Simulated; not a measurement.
A set of 12 reactions (ligand exchange), with CCSD(T)/CBS values in kJ/mol:

```tsv
reaction	ΔE
`N=C([SiH3])Cl` + `[OH][Sn][OH]` → `[OH][Sn][O][SiH3]` + `N=CCl`	-99.1
`N=C(F)O[SiH3]` + `[OH][SnH2][Cl]` → `[SiH3][O][SnH2][Cl]` + `N=C(O)F`	-38.9
`F[Si@H]1[GaH][C@@H]1[SiH3]` + `[OH][Al]([OH])[SH]` → `[OH][Al]([SH])[O][SiH3]` + `F[SiH]1[CH2][GaH]1`	-81.9
`CB[NH][AlH2]` + `[SiH3]S` → `[AlH2][S][SiH3]` + `CBN`	-49.9
`[NH2][AlH][OH]` + HBr → `[NH2][AlH][Br]` + H₂O	-35.6
`C[SiH2]BCCl` + `NCF` → `C[SiH2]NCF` + `BCCl`	-51.7
`F[SiH](Cl)C#[C][GeH3]` + HI → `F[SiH](Cl)I` + `C#[C][GeH3]`	-41.6
`C[CH2][AlH][AlH2]` + `C[SiH](N)Cl` → `C[SiH](Cl)[NH][AlH2]` + `C[CH2][AlH2]`	-105.4
`[CH3][AlH][S][GeH3]` + `OCS` → `[CH3][AlH][O]CS` + `[SH][GeH3]`	-34.8
`C[SiH2][N](C)[AlH2]` + `S[SiH](Cl)Cl` → `C[SiH2]S[SiH](Cl)Cl` + `C[NH][AlH2]`	-19.2
`O[SiH](O)O` + `CNC` → `CN(C)[SiH](O)O` + H₂O	44.4
`CN[SiH2][GaH2]` + `O[SiH3]` → `[SiH3][O][GaH2]` + `CN[SiH3]`	-75.5
```

Calculated with an electronic-structure code (gas phase, PBE0-D4/def2-TZVP geometries, no zero-point term in ΔE). CCSD(T)/CBS adds triple-zeta CCSD(T) − MP2 to the extrapolated MP2 energy (def2 sets, frozen cores). This one scheme is used for every species. Functionals use def2-TZVPP. B3LYP here is the variant with VWN-RPA as its local correlation; programs differ in this. Elements past krypton have def2 core potentials. For Br, Ga, Ge, I, Sn outer-core shells are correlated without core-valence functions, which leaves a few kJ/mol of doubt a bond. Scalar relativity is left out up to krypton. One conformer a species, not always the lowest. Close contacts that the SMILES don't draw, and that count in the energies: H···Al 1.95 Å in `CB[NH][AlH2]`; Cl···B 2.17 Å in `C[SiH2]BCCl`; S···Al 2.56 Å in `[CH3][AlH][O]CS`.

Problem. Give the mean, mean absolute and largest difference (level minus CCSD(T)/CBS, kJ/mol) for: PBE-D4, PBE0-D4, B3LYP-D4, ωB97X-V, B2PLYP, PBE, r2SCAN, PBE0, HF/def2-TZVPP, MP2/def2-TZVPP, CCSD/def2-TZVPP, CCSD(T)/def2-TZVPP, HF/def2-QZVPP, HF/CBS(def2). (Best estimate.)

Solution. The calculation gave: 
```
             level  mean  mean absolute  largest
            PBE-D4   6.2            9.1     22.4
           PBE0-D4   3.1            5.9     15.6
          B3LYP-D4  -0.6            3.1      7.4
           ωB97X-V  -0.4            2.4     -4.4
            B2PLYP  -0.6            5.1      9.5
               PBE   7.2            9.1     21.5
            r2SCAN   1.4            4.0    -11.0
              PBE0   4.0            5.8     17.9
     HF/def2-TZVPP  -7.6           15.0    -38.1
    MP2/def2-TZVPP  -2.2            3.3    -11.6
   CCSD/def2-TZVPP  -0.1            4.6      9.7
CCSD(T)/def2-TZVPP   0.9            3.1      9.8
     HF/def2-QZVPP  -8.1           15.5    -39.8
      HF/CBS(def2)  -8.2           15.6    -40.1
```

The largest T1 diagnostic in the set is 0.018, for `[OH][Sn][OH]` (customary mark 0.02).

CCSD(T)/CBS is a level of theory with its own doubt, and the functionals carry their triple-zeta basis error, so these figures describe this set and don't rank the functionals.

Wall-clock times of runs on species here (2 to 15 atoms): PBE-D4/def2-TZVPP single point (47 runs), 0.25 to 8 s each on 2 to 4 threads, plus one NVIDIA H100 GPU for 2 of the runs; B3LYP-D4/def2-TZVPP single point (47 runs), 0.25 to 16 s each on 2 to 4 threads, plus one NVIDIA H100 GPU for 2 of the runs; CCSD(T)/def2-QZVPP single point (5 runs), 1.4 to 7.5 s each on 2 threads, plus one NVIDIA H100 GPU for 2 of the runs; MP2/def2-QZVPP single point (41 runs), 3.6 to 57 s each on 2 to 4 threads, plus one NVIDIA H100 GPU for 4 of the runs; PBE0-D4/def2-TZVP relaxation (47 runs), 0.8 s to 3.6 min each on 2 to 4 threads, plus one NVIDIA H100 GPU for 5 of the runs; PBE0-D4/def2-TZVP vibrational analysis (40 runs), 0.8 s to 4.4 min each on 2 to 4 threads, plus one NVIDIA H100 GPU for 3 of the runs. They ran on various AMD EPYC, Arm Neoverse and Intel Xeon processors (where recorded). Some hosts and some GPUs were shared, so the times are rough. The program was a development build.
